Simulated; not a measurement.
`C[SiH2]CS` + `NCS` → `SC[SiH2]S` + `CCN`  (formal exchange of groups at the Si–C bond)

Gas-phase electronic energies from the program, PBE0-D4/def2-TZVP geometries. CCSD(T)/CBS is the MP2 limit (def2-TZVPP, def2-QZVPP) plus CCSD(T) − MP2 in def2-TZVPP, frozen cores. DFT in def2-TZVPP. One conformer a species, not always the lowest.

`C[SiH2]CS`:

Z-matrix (Å, degrees):
```
C
Si 1 1.865
H 1 1.092 2 110.4
H 1 1.092 2 110.9 3 120.3
H 1 1.093 2 110.7 3 -119.8
C 2 1.881 1 111.2 3 56.3
H 2 1.491 1 110.6 3 -62.9
H 2 1.492 1 110.5 3 177.5
S 6 1.814 2 111.8 1 -62.5
H 6 1.094 2 109.5 1 53.7
H 6 1.092 2 112.3 1 172.6
H 9 1.343 6 97.2 2 -49.5
```

`NCS`:

Z-matrix (Å, degrees):
```
C
S 1 1.811
N 1 1.444 2 112.7
H 1 1.097 2 107.3 3 -128.3
H 1 1.092 2 104.7 3 117.9
H 2 1.342 1 96.7 3 83.9
H 3 1.012 1 111.0 2 -65.0
H 3 1.014 1 110.4 2 175.5
```

`SC[SiH2]S`:

```xyz
10

S    -1.779   -0.790   -0.682
C    -0.407    0.331   -1.059
Si    1.031    0.092    0.124
S     0.444    0.297    2.170
H    -2.008   -0.334    0.561
H    -0.754    1.365   -1.096
H    -0.076    0.059   -2.066
H     1.617   -1.252   -0.103
H     2.051    1.153   -0.082
H    -0.119   -0.921    2.233
```

`CCN`:

Z-matrix (Å, degrees):
```
C
C 1 1.521
H 1 1.094 2 110.9
H 1 1.094 2 111.5 3 120.1
H 1 1.094 2 110.9 3 -119.7
N 2 1.454 1 115.8 3 59.8
H 2 1.095 1 109.6 3 -178.0
H 2 1.095 1 109.6 3 -62.3
H 6 1.013 2 110.3 1 -58.7
H 6 1.013 2 110.3 1 58.7
```

```tsv
species	ωB97M-V energy (Eh)
`C[SiH2]CS`	-768.67174
`NCS`	-494.02668
`SC[SiH2]S`	-1127.57743
`CCN`	-135.14867
```

Problem. Work out ΔE.

Solution. ΔE = (-1127.57743) + (-135.14867) − (-768.67174) − (-494.02668) = -0.02768 Eh = -72.7 kJ/mol. CCSD(T)/CBS gives -75.5 kJ/mol.

Largest T1 diagnostic among the species: 0.011.

At CCSD(T), def2-SVP lies −7.4 kJ/mol from the extrapolated value and def2-TZVPP +0.6 kJ/mol. Leaving LDA and LC-ωPBE aside and taking each functional with its dispersion term where it has one, the values, not all of them listed here, spread over 5.9 kJ/mol, from PBE-QIDH to BLYP-D4. From BLYP to BHLYP (50 % exact exchange), in def2-TZVPP and without D4, ΔE moves by −5.2 kJ/mol.

Wall-clock times of runs on species here (8 to 12 atoms): BLYP-D4/def2-TZVPP single point (4 runs), 0.95 to 3 s each; PBE0-D4/def2-TZVPP single point (4 runs), 1.2 to 4.7 s each; B97M-V/def2-TZVPP single point (4 runs), 3.3 to 15 s each; wB97M-V/def2-TZVPP single point (4 runs), 4.1 to 17 s each; PBE0-D4/def2-TZVP relaxation (4 runs), 7.5 to 39 s each; PBE0-D4/def2-TZVP vibrational analysis (4 runs), 47 s to 3 min each. They ran on 2 to 4 threads of Arm Neoverse V2 (where recorded). Some hosts were shared, so the times are rough. The program was a development build.
